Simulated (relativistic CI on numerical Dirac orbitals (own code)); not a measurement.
Line list: Electric-dipole lines, Ts⁸¹⁺

Computed by Dirac-Coulomb-Breit CI, KLI orbitals optimised for each configuration, model QED (radiative potential, 1s self-energy scaled to tabulated hydrogen-like ionisation energies up to Z = 110 and extrapolated), unscaled Slater integrals (own radial code, finite nucleus).

CI space (outside the closed core [Ar] 3d10): 4s2.4p6, 4s2.4p5.4d, 4s2.4p5.4f, 4s.4p6.4d, 4s.4p6.4f, 4s2.4p5.5s, 4p6.4d2, 4p5.4d3, 4p5.4d2.4f, 4p5.4d2.5s, 4p6.4f2, 4p5.4d.4f2, 4p5.4f3, 4p5.4f2.5s. Double excitations out of closed p, d and f shells are left out; levels of such configurations are missing from the list, as are those of other unlisted configurations, and high levels can miss mixing partners.

| λ vac (Å) | Lower | Upper | A (s⁻¹) | gf | Branching (%) |
| --- | --- | --- | --- | --- | --- |
| 5.8968 | 4s2.4p6 1S_0 [1] | 4s2.4p5.5s 1P°_1 [27] | 7.25e+13 | 1.13e+00 | 99.9 |
| 7.8705 | 4s2.4p6 1S_0 [1] | 4s2.4p5.4d 3D°_1 [19] | 7.80e+13 | 2.17e+00 | 100.0 |
| 8.3463 | 4s2.4p5.4d 1D°_2 [7] | 4s.4p6.4d 1D_2 [25] | 3.56e+13 | 1.86e+00 | 39.9 |
| 8.3912 | 4s2.4p5.4d 3F°_3 [4] | 4s.4p6.4d 3D_2 [23] | 6.23e+13 | 3.29e+00 | 68.8 |
| 8.3940 | 4s2.4p5.4f 1F_3 [15] | 4s.4p6.4f 1F°_3 [35] | 3.31e+13 | 2.44e+00 | 36.7 |
| 8.4009 | 4s2.4p5.4f 3G_4 [11] | 4s.4p6.4f 3F°_3 [33] | 5.85e+13 | 4.33e+00 | 63.2 |
| 8.4023 | 4s2.4p5.4d 3D°_3 [8] | 4s.4p6.4d 1D_2 [25] | 2.78e+13 | 1.47e+00 | 31.1 |
| 8.4026 | 4s2.4p5.4f 3G_5 [14] | 4s.4p6.4f 3F°_4 [34] | 5.63e+13 | 5.36e+00 | 61.8 |
| 8.4058 | 4s2.4p5.4d 3F°_4 [6] | 4s.4p6.4d 3D_3 [24] | 5.60e+13 | 4.16e+00 | 63.4 |
| 8.4087 | 4s2.4p5.4d 3D°_2 [5] | 4s.4p6.4d 3D_2 [23] | 2.29e+13 | 1.21e+00 | 25.3 |
| 8.4236 | 4s2.4p5.4d 3P°_1 [3] | 4s.4p6.4d 3D_1 [22] | 3.85e+13 | 1.23e+00 | 41.7 |
| 8.4327 | 4s2.4p5.4f 1D_2 [17] | 4s.4p6.4f 1F°_3 [35] | 3.06e+13 | 2.29e+00 | 34.0 |
| 8.4369 | 4s2.4p5.4f 3D_2 [12] | 4s.4p6.4f 3F°_2 [32] | 3.30e+13 | 1.76e+00 | 36.5 |
| 8.4516 | 4s2.4p5.4d 3D°_2 [5] | 4s.4p6.4d 3D_1 [22] | 3.71e+13 | 1.19e+00 | 40.2 |
| 8.4778 | 4s2.4p5.4f 3F_4 [16] | 4s.4p6.4f 3F°_4 [34] | 2.52e+13 | 2.44e+00 | 27.7 |
| 8.4912 | 4s2.4p5.4d 3D°_3 [8] | 4s.4p6.4d 3D_3 [24] | 2.45e+13 | 1.85e+00 | 27.7 |
| 21.476 | 4s2.4p5.4d 3F°_3 [4] | 4s2.4p5.4f 3G_4 [11] | 2.65e+12 | 1.65e+00 | 98.0 |
| 21.646 | 4s2.4p6 1S_0 [1] | 4s2.4p5.4d 1P°_1 [9] | 7.61e+12 | 1.60e+00 | 100.0 |
| 21.809 | 4p6.4d2 1G_4 [42] | 4p5.4d3 1G°_4 [104] | 7.69e+12 | 4.94e+00 | n/a |
| 28.078 | 4s2.4p5.4d 3F°_4 [6] | 4s2.4p5.4f 3G_5 [14] | 1.29e+12 | 1.68e+00 | 100.0 |

Terms are leading LS components. Brackets give the number of a level in order of energy, since labels repeat. The list gives strong lines, with weight on those to low levels, without lines whose two gauges differ by over a factor of 2.5, among the lowest 200 of 1737 levels, so that lines to higher ones, which can be the strongest, are missing. Levels whose partners in the same complex of configurations lie outside the list can be far off, and so can their lines. Rates are taken at the computed energies, electric ones in the length gauge.

At this charge energies of transitions that change n are usually good to better than 1 %, and those within a shell (Δn = 0) to a few per cent.

LS names give the leading component of a level, which can be under half, so a name can repeat, a term be missing and a line seem to break the LS rules.

The run behind this took 2.3 s (wall time) on one thread of Arm Neoverse N1. The host was shared with other jobs.
